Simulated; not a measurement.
Values are calculated unless marked as measured or tabulated.
All-electron atom: the cadmium ion Cd2+ in [Kr] 4d10.

Level of theory: scalar-relativistic Kohn-Sham, LDA (Slater exchange, Perdew-Wang correlation), spin-unpolarised, spherical densities, finite nucleus; Fermi nuclear charge, rms radius 4.6087 fm (a radial shooting solver on a logarithmic mesh with Libxc functionals).

Energy parts (eV):
total: -152070.518
kinetic: 158191.336
electron-nucleus: -366945.291
Hartree: 60730.642
exchange-correlation: -4047.205

Orbitals (lengths in bohr, moments of r in powers of bohr; <r^-3> diverges for s and p1/2):
orbital,occ.,eigenvalue (eV),<r^-3>,<r^4>
1s,2,-26511.07,-,4.078e-06
2s,2,-3952.863,-,0.0007197
2p,6,-3551.246,4064,0.0005156
3s,2,-751.6258,-,0.03324
3p,6,-619.8459,735.0,0.03537
3d,10,-412.8897,100.8,0.03325
4s,2,-124.8532,-,1.155
4p,6,-86.0237,126.3,1.759
4d,10,-30.7103,10.63,6.793
4f,0,-3.7625,0.008788,6341
5s,0,-21.6507,-,67.24
5p,0,-14.7202,11.26,149.1
5d,0,-6.9545,0.7115,1017

The highest occupied level is 4d at -30.710 eV. The electron density at the nucleus is 1.63e+05 e/bohr^3 (large components only).

The calculation behind this took 1.9 s of wall time on one thread (processor not recorded).
